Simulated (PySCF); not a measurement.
PySCF input file for Be(OH)(SH) (BeH₂OS), SMILES [OH][Be][SH], ωB97X/def2-TZVPD. The structure is a stationary point at PBE0-D3(BJ)/def2-TZVP. The values are those of a single conformer.

```python
import numpy as np
from pyscf import gto, scf, dft, lo
from pyscf.data import radii
from pyscf.prop.polarizability import rks as pol

mol = gto.M(
    atom='''
    Be   -0.01668366   -0.64076487    0.04330078
    O    -0.12289292   -2.04492392    0.16042970
    H     0.03723335   -2.72227583   -0.48914531
    S     0.13567308    1.26515372   -0.03685406
    H    -1.15812469    1.40226710   -0.37783041
    ''',
    basis='def2-TZVPD',
    charge=0,
    spin=0,
    max_memory=1600,
    verbose=4,
)
mf = dft.RKS(mol, xc='wb97x').density_fit(auxbasis='def2-universal-jkfit')
mf.grids.level = 3
mf.conv_tol = 1e-10
mf.max_cycle = 100
mf.kernel()
mf.analyze()

# [left out here: the lines that compute and print the populations, bond orders and multipoles]
```

Program output:

```
PySCF version 2.14.0

[INPUT] verbose = 4
[INPUT] num. atoms = 5
[INPUT] num. electrons = 30
[INPUT] charge = 0
[INPUT] spin (= nelec alpha-beta = 2S) = 0
[INPUT] symmetry False subgroup None
[INPUT] Mole.unit = angstrom
[INPUT] Symbol           X                Y                Z      unit          X                Y                Z       unit  Magmom
[INPUT]  1 Be    -0.016683660000  -0.640764870000   0.043300780000 AA   -0.031527548155  -1.210870114543   0.081826615180 Bohr   0.0
[INPUT]  2 O     -0.122892920000  -2.044923920000   0.160429700000 AA   -0.232233961448  -3.864346154372   0.303168195246 Bohr   0.0
[INPUT]  3 H      0.037233350000  -2.722275830000  -0.489145310000 AA    0.070360834200  -5.144355754223  -0.924350671015 Bohr   0.0
[INPUT]  4 S      0.135673080000   1.265153720000  -0.036854060000 AA    0.256384963676   2.390794036275  -0.069644079978 Bohr   0.0
[INPUT]  5 H     -1.158124690000   1.402267100000  -0.377830410000 AA   -2.188538482197   2.649900772488  -0.713995996432 Bohr   0.0

nuclear repulsion = 66.0590144906671
number of shells = 50
number of NR pGTOs = 180
number of NR cGTOs = 126
basis = def2-TZVPD
ecp = {}


[settings echo left out]
init E= -489.58205144902
  HOMO = -0.348675691239386  LUMO = -0.0480707380867855  gap/eV = 8.17988
cycle= 1 E= -489.371478510107  delta_E= 0.211  |g|= 0.768  |ddm|= 1.97
  HOMO = -0.277843706713496  LUMO = 0.0359979093653099  gap/eV = 8.54007
cycle= 2 E= -489.355785165984  delta_E= 0.0157  |g|= 0.907  |ddm|= 0.853
  HOMO = -0.362388501482059  LUMO = 0.0333144532059248  gap/eV = 10.76763
cycle= 3 E= -489.493558522616  delta_E= -0.138  |g|= 0.0526  |ddm|= 0.401
  HOMO = -0.369537066223067  LUMO = 0.0353897243088755  gap/eV = 11.01862
cycle= 4 E= -489.494586420257  delta_E= -0.00103  |g|= 0.0216  |ddm|= 0.0765
  HOMO = -0.365398378777165  LUMO = 0.03530460637703  gap/eV = 10.90368
cycle= 5 E= -489.494759812345  delta_E= -0.000173  |g|= 0.00599  |ddm|= 0.028
  HOMO = -0.365856476086044  LUMO = 0.0352020517359902  gap/eV = 10.91336
cycle= 6 E= -489.494779346311  delta_E= -1.95e-05  |g|= 0.0014  |ddm|= 0.012
  HOMO = -0.36577221703434  LUMO = 0.0351681780077268  gap/eV = 10.91014
cycle= 7 E= -489.494781313724  delta_E= -1.97e-06  |g|= 0.000435  |ddm|= 0.00396
  HOMO = -0.365834595538608  LUMO = 0.0351588548834577  gap/eV = 10.91159
cycle= 8 E= -489.494781501145  delta_E= -1.87e-07  |g|= 0.000105  |ddm|= 0.00145
  HOMO = -0.365821098131441  LUMO = 0.0351598656736603  gap/eV = 10.91125
cycle= 9 E= -489.494781508304  delta_E= -7.16e-09  |g|= 3.12e-05  |ddm|= 0.00025
  HOMO = -0.36582222851068  LUMO = 0.0351602971903102  gap/eV = 10.91129
cycle= 10 E= -489.494781509149  delta_E= -8.45e-10  |g|= 6.47e-06  |ddm|= 0.000104
  HOMO = -0.365823258045701  LUMO = 0.0351600752369595  gap/eV = 10.91131
cycle= 11 E= -489.494781509179  delta_E= -3e-11  |g|= 1.96e-06  |ddm|= 1.72e-05
  HOMO = -0.36582284980112  LUMO = 0.0351602532988358  gap/eV = 10.91131
Extra cycle  E= -489.49478150918  delta_E= -1.82e-12  |g|= 1.17e-06  |ddm|= 4.47e-06
converged SCF energy = -489.49478150918
**** SCF Summaries ****
Total Energy =                        -489.494781509180427
Nuclear Repulsion Energy =              66.059014490667138
One-electron Energy =                 -806.276204844421841
Two-electron Energy =                  250.722408844574318
Two-electron Coulomb Energy =          288.685323685077321
DFT Exchange-Correlation Energy =      -37.962914840503018
HOMO-LUMO gap [eV] =                    10.911306005950351
**** MO energy ****
MO #1   energy= -88.8238393726168  occ= 2
MO #2   energy= -19.1907782337659  occ= 2
MO #3   energy= -8.01485782409483  occ= 2
MO #4   energy= -5.97613481140838  occ= 2
MO #5   energy= -5.97178082537353  occ= 2
MO #6   energy= -5.96904985827846  occ= 2
MO #7   energy= -4.14188128236404  occ= 2
MO #8   energy= -1.11276694315981  occ= 2
MO #9   energy= -0.843260285044082 occ= 2
MO #10  energy= -0.630697018527989 occ= 2
MO #11  energy= -0.512171224554024 occ= 2
MO #12  energy= -0.467849927033783 occ= 2
MO #13  energy= -0.447979084221593 occ= 2
MO #14  energy= -0.426412217858229 occ= 2
MO #15  energy= -0.36582284980112  occ= 2
MO #16  energy= 0.0351602532988358 occ= 0
MO #17  energy= 0.0611078285530927 occ= 0
MO #18  energy= 0.0648409503698699 occ= 0
MO #19  energy= 0.0724331691660568 occ= 0
MO #20  energy= 0.0895850880216314 occ= 0
MO #21  energy= 0.0983531097449819 occ= 0
MO #22  energy= 0.105738685830132  occ= 0
MO #23  energy= 0.111275951042978  occ= 0
MO #24  energy= 0.127092664645983  occ= 0
MO #25  energy= 0.136090641099838  occ= 0
MO #26  energy= 0.149794548236117  occ= 0
MO #27  energy= 0.157240874058679  occ= 0
MO #28  energy= 0.180622644712472  occ= 0
MO #29  energy= 0.192766752026976  occ= 0
MO #30  energy= 0.201116167693215  occ= 0
MO #31  energy= 0.214663201693344  occ= 0
MO #32  energy= 0.236496008681933  occ= 0
MO #33  energy= 0.258311480122352  occ= 0
MO #34  energy= 0.270938998481422  occ= 0
[...]
MO #71  energy= 1.14164157310507   occ= 0
MO #72  energy= 1.18783029792718   occ= 0
MO #73  energy= 1.23761296788131   occ= 0
MO #74  energy= 1.55325778185989   occ= 0
MO #75  energy= 1.5951580826041    occ= 0
MO #76  energy= 1.68038027279331   occ= 0
MO #77  energy= 1.69496204024711   occ= 0
MO #78  energy= 1.72092537483571   occ= 0
MO #79  energy= 1.75838238635964   occ= 0
MO #80  energy= 1.76475605273823   occ= 0
MO #81  energy= 1.77766888798457   occ= 0
MO #82  energy= 1.79015923933848   occ= 0
MO #83  energy= 1.80823454352094   occ= 0
MO #84  energy= 1.85855975844603   occ= 0
MO #85  energy= 1.87524116426674   occ= 0
MO #86  energy= 1.91361872853873   occ= 0
MO #87  energy= 1.98858838325248   occ= 0
MO #88  energy= 2.04451596156402   occ= 0
MO #89  energy= 2.08832958310125   occ= 0
MO #90  energy= 2.10072888498972   occ= 0
MO #91  energy= 2.18847853420976   occ= 0
MO #92  energy= 2.21106843573759   occ= 0
MO #93  energy= 2.27042308835994   occ= 0
MO #94  energy= 2.31155005365716   occ= 0
MO #95  energy= 2.34010315771193   occ= 0
MO #96  energy= 2.41262391319829   occ= 0
MO #97  energy= 2.58054539122341   occ= 0
MO #98  energy= 2.68125222053214   occ= 0
MO #99  energy= 2.82825496278463   occ= 0
MO #100 energy= 2.89621139180721   occ= 0
MO #101 energy= 2.9431501847864    occ= 0
MO #102 energy= 3.10191401525224   occ= 0
MO #103 energy= 3.12581469795256   occ= 0
MO #104 energy= 3.46001187818916   occ= 0
MO #105 energy= 3.99320836346442   occ= 0
MO #106 energy= 5.18988580832711   occ= 0
MO #107 energy= 5.23229002577768   occ= 0
MO #108 energy= 5.2326018629101    occ= 0
MO #109 energy= 5.30063095981973   occ= 0
MO #110 energy= 5.52129236445324   occ= 0
MO #111 energy= 5.54062233430913   occ= 0
MO #112 energy= 5.74277312478894   occ= 0
MO #113 energy= 5.82518825044993   occ= 0
MO #114 energy= 6.36640864781594   occ= 0
MO #115 energy= 6.52373616804721   occ= 0
MO #116 energy= 6.53961470433626   occ= 0
MO #117 energy= 6.61876249243855   occ= 0
MO #118 energy= 6.73890664085595   occ= 0
MO #119 energy= 7.07831908180716   occ= 0
MO #120 energy= 7.14328946899742   occ= 0
MO #121 energy= 8.32194689640093   occ= 0
MO #122 energy= 9.06267778151818   occ= 0
MO #123 energy= 9.15357050675539   occ= 0
MO #124 energy= 9.46811777785719   occ= 0
MO #125 energy= 19.2445374675052   occ= 0
MO #126 energy= 43.6678951959754   occ= 0
 ** Mulliken pop on meta-lowdin orthogonal AOs  **
 ** Mulliken pop  **
pop of  0 Be 1s           1.99984
pop of  0 Be 2s           0.47759
pop of  0 Be 3s           0.00415
pop of  0 Be 4s           0.00018
pop of  0 Be 5s           0.00043
pop of  0 Be 2px          0.02921
pop of  0 Be 2py          0.02685
pop of  0 Be 2pz          0.03156
pop of  0 Be 3px          0.00704
pop of  0 Be 3py          0.01857
pop of  0 Be 3pz          0.00576
pop of  0 Be 4px          0.00006
pop of  0 Be 4py          0.00256
pop of  0 Be 4pz          0.00004
pop of  0 Be 5px          0.00106
pop of  0 Be 5py          0.00915
pop of  0 Be 5pz          0.00098
pop of  0 Be 3dxy         0.00311
pop of  0 Be 3dyz         0.00531
pop of  0 Be 3dz^2        0.00052
pop of  0 Be 3dxz         0.00008
pop of  0 Be 3dx2-y2      0.00090
pop of  1 O 1s            1.99996
pop of  1 O 2s            1.69211
pop of  1 O 3s            0.00514
pop of  1 O 4s            0.00068
pop of  1 O 5s            0.00029
pop of  1 O 6s            0.00006
pop of  1 O 2px           1.92318
pop of  1 O 2py           1.66405
pop of  1 O 2pz           1.76785
pop of  1 O 3px           0.01271
pop of  1 O 3py           0.00293
pop of  1 O 3pz           0.00882
pop of  1 O 4px           0.00008
pop of  1 O 4py           0.00452
pop of  1 O 4pz           0.00053
pop of  1 O 5px           0.00100
pop of  1 O 5py           0.00045
pop of  1 O 5pz           0.00063
pop of  1 O 3dxy          0.00213
pop of  1 O 3dyz          0.00552
pop of  1 O 3dz^2         0.00294
pop of  1 O 3dxz          0.00179
pop of  1 O 3dx2-y2       0.00263
pop of  1 O 4dxy          0.00179
pop of  1 O 4dyz          0.00270
pop of  1 O 4dz^2         0.00055
pop of  1 O 4dxz          0.00044
pop of  1 O 4dx2-y2       0.00033
pop of  1 O 5dxy          0.00104
pop of  1 O 5dyz          0.00251
pop of  1 O 5dz^2         0.00114
pop of  1 O 5dxz          0.00008
pop of  1 O 5dx2-y2       0.00324
pop of  1 O 4f-3          0.00052
pop of  1 O 4f-2          0.00009
pop of  1 O 4f-1          0.00035
pop of  1 O 4f+0          0.00007
pop of  1 O 4f+1          0.00002
pop of  1 O 4f+2          0.00044
pop of  1 O 4f+3          0.00035
pop of  2 H 1s            0.62032
pop of  2 H 2s            0.00975
pop of  2 H 3s            0.00661
pop of  2 H 2px           0.00362
pop of  2 H 2py           0.00181
pop of  2 H 2pz           0.00257
pop of  2 H 3px           0.00094
pop of  2 H 3py           0.00089
pop of  2 H 3pz           0.00058
pop of  3 S 1s            1.99999
pop of  3 S 2s            1.99971
pop of  3 S 3s            1.76028
pop of  3 S 4s            0.00370
pop of  3 S 5s            0.00122
pop of  3 S 6s            0.00086
pop of  3 S 2px           1.99987
pop of  3 S 2py           1.99990
pop of  3 S 2pz           1.99992
pop of  3 S 3px           1.30091
pop of  3 S 3py           1.67059
pop of  3 S 3pz           1.90088
pop of  3 S 4px           0.00603
pop of  3 S 4py           0.00188
pop of  3 S 4pz           0.00423
pop of  3 S 5px           0.00014
pop of  3 S 5py           0.00271
pop of  3 S 5pz           0.00008
pop of  3 S 6px           0.00014
pop of  3 S 6py           0.00019
pop of  3 S 6pz           0.00042
pop of  3 S 7px           0.00004
pop of  3 S 7py           0.00022
pop of  3 S 7pz           0.00004
pop of  3 S 3dxy          0.00505
pop of  3 S 3dyz          0.00685
pop of  3 S 3dz^2         0.00750
pop of  3 S 3dxz          0.00385
pop of  3 S 3dx2-y2       0.02121
pop of  3 S 4dxy          0.00237
pop of  3 S 4dyz          0.00297
pop of  3 S 4dz^2         0.00026
pop of  3 S 4dxz          0.00021
pop of  3 S 4dx2-y2       0.00064
pop of  3 S 5dxy          0.00098
pop of  3 S 5dyz          0.00076
pop of  3 S 5dz^2         0.00078
pop of  3 S 5dxz          0.00002
pop of  3 S 5dx2-y2       0.00187
pop of  3 S 4f-3          0.00088
pop of  3 S 4f-2          0.00003
pop of  3 S 4f-1          0.00110
pop of  3 S 4f+0          0.00072
pop of  3 S 4f+1          0.00041
pop of  3 S 4f+2          0.00028
pop of  3 S 4f+3          0.00017
pop of  4 H 1s            0.88087
pop of  4 H 2s            0.00693
pop of  4 H 3s            0.00107
pop of  4 H 2px           0.00314
pop of  4 H 2py           0.00181
pop of  4 H 2pz           0.00260
pop of  4 H 3px           0.00135
pop of  4 H 3py           0.00099
pop of  4 H 3pz           0.00068
 [note: PySCF takes these on meta-Lowdin orbitals]
 ** Mulliken atomic charges  **
charge of    0Be =      1.37505
charge of    1O =     -1.11565
charge of    2H =      0.35290
charge of    3S =     -0.71286
charge of    4H =      0.10056
Dipole moment(X, Y, Z, Debye): -0.42784, -1.23511, -1.25388
Mulliken charges [ 0.149  -0.2592  0.3195 -0.3513  0.142 ] spin [0. 0. 0. 0. 0.]
lowdin charges [ 0.0687 -0.2192  0.0279  0.3694 -0.2468] spin [0. 0. 0. 0. 0.]
meta_lowdin charges [ 1.375  -1.1156  0.3529 -0.7129  0.1006] spin [0. 0. 0. 0. 0.]
IAO charges [ 1.5212 -1.2195  0.3795 -0.7781  0.0969] spin [0. 0. 0. 0. 0.]
bond order Be1-O2: Mayer 1.669, Wiberg (Lowdin) 1.498
bond order Be1-H3: Mayer 0.026, Wiberg (Lowdin) 0.149
bond order O2-H3: Mayer 0.924, Wiberg (Lowdin) 1.307
bond order Be1-S4: Mayer 1.051, Wiberg (Lowdin) 1.461
bond order O2-S4: Mayer 0.181, Wiberg (Lowdin) 0.219
bond order Be1-H5: Mayer 0.038, Wiberg (Lowdin) 0.233
bond order S4-H5: Mayer 0.967, Wiberg (Lowdin) 1.497
dipole / D [-0.4278 -1.2351 -1.2539] traceless quadrupole (Buckingham) / D A [[ 2.2041 -3.9373  1.2644]
 [-3.9373 -1.1188  4.91  ]
 [ 1.2644  4.91   -1.0854]]
ESP charges [ 0.5988 -0.7039  0.3707 -0.4093  0.1438]
Isotropic polarizability 40.7681536113
Polarizability anisotropy 12.2912196924
```

The run converged.
